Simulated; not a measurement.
`[CH3][SnH2][AlH][F]`, relaxed with RKS PBE0-D4/def2-TZVP from a PBE-D4/def2-SVP geometry. The force threshold is 0.005 eV/Å; the program also tests the step.

Charge 0, multiplicity 1. Sn: def2 effective core potential.

Start:

```xyz
10

C    -0.140    1.819    0.182
Sn   -0.258   -0.274    0.787
Al    0.484   -1.915   -1.174
F     0.372   -3.573   -0.896
H    -0.803    1.997   -0.686
H    -0.453    2.469    1.021
H     0.900    2.066   -0.103
H     0.739   -0.477    2.193
H    -1.886   -0.596    1.296
H     1.045   -1.516   -2.621
```

| step | energy (eV) | largest force (eV/Å) | largest move (Å) |
| --- | --- | --- | --- |
| 1 | -16276.8392 | 0.711 | 0.000 |
| 2 | -16276.8704 | 0.481 | 0.068 |
| 3 | -16276.8721 | 0.420 | 0.081 |
| 4 | -16276.8814 | 0.060 | 0.036 |
| 5 | -16276.8821 | 0.032 | 0.014 |
| 6 | -16276.8822 | 0.007 | 0.004 |
| 7 | -16276.8822 | 0.001 | 0.002 |

End:

```xyz
10

C    -0.137    1.808    0.191
Sn   -0.256   -0.261    0.765
Al    0.485   -1.916   -1.176
F     0.397   -3.535   -0.850
H    -0.788    1.999   -0.662
H    -0.450    2.436    1.025
H     0.887    2.063   -0.081
H     0.724   -0.479    2.155
H    -1.868   -0.580    1.256
H     1.007   -1.536   -2.623
```

It took 15 s on 4 threads of an Intel Xeon Platinum 8488C on a shared host, with 0.48 GiB of host memory at the peak.
